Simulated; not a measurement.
All-electron atom: the gold ion Au4+ in [Xe] 4f14 5d6.75 6d0.25 (fractional occupations, a model configuration).

All-electron calculation, non-relativistic Kohn-Sham, exchange-only PBE, spin-polarised, spherical densities, point nucleus; open shells are filled with parallel spins first (spin-orbit coupling, left out, can overturn this in heavy ions); relativity is left out, which matters for an element this heavy. Program: a radial shooting solver on a logarithmic mesh with Libxc functionals.

Energy parts (hartree):
part                   energy
total             -17860.0844
kinetic            17860.0844
electron-nucleus  -42400.2560
Hartree             7015.4200
exchange            -335.3327

Orbitals (lengths in bohr, moments of r in powers of bohr; <r^-3> diverges for s and p1/2; r(max) is where P^2 peaks):
1s up: occ. 1; eigenvalue (hartree) -2687.429; <r^2> 0.0004907; <1/r> 78.45; r(max) 0.01272
1s down: occ. 1; eigenvalue (hartree) -2687.429; <r^2> 0.0004907; <1/r> 78.45; r(max) 0.01272
2s up: occ. 1; eigenvalue (hartree) -450.1354; <r^2> 0.007635; <1/r> 18.46; r(max) 0.06914
2s down: occ. 1; eigenvalue (hartree) -450.1232; <r^2> 0.007635; <1/r> 18.46; r(max) 0.06913
2p up: occ. 3; eigenvalue (hartree) -432.8383; <r^2> 0.005632; <r^-3> 17440; <1/r> 18.50; r(max) 0.05362
2p down: occ. 3; eigenvalue (hartree) -432.8290; <r^2> 0.005632; <r^-3> 17440; <1/r> 18.50; r(max) 0.05362
3s up: occ. 1; eigenvalue (hartree) -106.8537; <r^2> 0.04728; <1/r> 7.153; r(max) 0.1889
3s down: occ. 1; eigenvalue (hartree) -106.8488; <r^2> 0.04727; <1/r> 7.153; r(max) 0.1889
3p up: occ. 3; eigenvalue (hartree) -98.70016; <r^2> 0.04353; <r^-3> 3797; <1/r> 7.108; r(max) 0.1777
3p down: occ. 3; eigenvalue (hartree) -98.69520; <r^2> 0.04352; <r^-3> 3797; <1/r> 7.108; r(max) 0.1777
3d up: occ. 5; eigenvalue (hartree) -83.49088; <r^2> 0.03354; <r^-3> 676.6; <1/r> 7.040; r(max) 0.1396
3d down: occ. 5; eigenvalue (hartree) -83.48266; <r^2> 0.03354; <r^-3> 676.6; <1/r> 7.040; r(max) 0.1396
4s up: occ. 1; eigenvalue (hartree) -24.08360; <r^2> 0.2267; <1/r> 3.126; r(max) 0.4213
4s down: occ. 1; eigenvalue (hartree) -24.07406; <r^2> 0.2267; <1/r> 3.126; r(max) 0.4214
4p up: occ. 3; eigenvalue (hartree) -20.56716; <r^2> 0.2326; <r^-3> 895.4; <1/r> 3.039; r(max) 0.4205
4p down: occ. 3; eigenvalue (hartree) -20.55689; <r^2> 0.2325; <r^-3> 895.1; <1/r> 3.039; r(max) 0.4206
4d up: occ. 5; eigenvalue (hartree) -14.10346; <r^2> 0.2451; <r^-3> 140.9; <1/r> 2.856; r(max) 0.4131
4d down: occ. 5; eigenvalue (hartree) -14.09085; <r^2> 0.2448; <r^-3> 140.9; <1/r> 2.856; r(max) 0.4132
4f up: occ. 7; eigenvalue (hartree) -5.44289; <r^2> 0.2854; <r^-3> 30.57; <1/r> 2.509; r(max) 0.3701
4f down: occ. 7; eigenvalue (hartree) -5.42584; <r^2> 0.2834; <r^-3> 30.66; <1/r> 2.513; r(max) 0.3701
5s up: occ. 1; eigenvalue (hartree) -5.06439; <r^2> 1.155; <1/r> 1.305; r(max) 0.9336
5s down: occ. 1; eigenvalue (hartree) -4.96994; <r^2> 1.147; <1/r> 1.312; r(max) 0.9302
5p up: occ. 3; eigenvalue (hartree) -3.93271; <r^2> 1.349; <r^-3> 156.1; <1/r> 1.200; r(max) 0.9877
5p down: occ. 3; eigenvalue (hartree) -3.83181; <r^2> 1.342; <r^-3> 158.3; <1/r> 1.206; r(max) 0.9836
5d up: occ. 5; eigenvalue (hartree) -2.12572; <r^2> 2.122; <r^-3> 16.46; <1/r> 0.9500; r(max) 1.159
5d down: occ. 1.75; eigenvalue (hartree) -2.01989; <r^2> 2.152; <r^-3> 16.48; <1/r> 0.9480; r(max) 1.155
6s up: occ. 0; eigenvalue (hartree) -1.51721; <r^2> 6.136; <1/r> 0.5422; r(max) 2.168
6s down: occ. 0; eigenvalue (hartree) -1.45693; <r^2> 6.253; <1/r> 0.5339; r(max) 2.192
6p up: occ. 0; eigenvalue (hartree) -1.23163; <r^2> 7.815; <r^-3> 25.50; <1/r> 0.4787; r(max) 2.440
6p down: occ. 0; eigenvalue (hartree) -1.17833; <r^2> 7.913; <r^-3> 24.60; <1/r> 0.4732; r(max) 2.463
6d up: occ. 0.25; eigenvalue (hartree) -0.81745; <r^2> 13.56; <r^-3> 2.693; <1/r> 0.3671; r(max) 3.223

The highest occupied level is 6d up at -22.244 eV. The configuration is held as typed, so some empty levels lie below it. The electron density at the nucleus is 3.538e+05 e/bohr^3. Summed over all electrons, <r^2> = 37.16 bohr^2, which gives a Langevin (diamagnetic) susceptibility term of -29.4 x 10^-6 cm^3/mol. The spin density at the nucleus is -2.976 e/bohr^3 (1s -0.047, 2s -0.304, 3s -0.235, 4s 0.327, 5s -2.718). Virial ratio -V/T = 2.00000. Spin moment in Bohr magnetons: 3.5. The density falls to 0.001 e/bohr^3 at r = 3.39 bohr.

The run behind this took 0.21 s (wall time) on one thread (processor not recorded).
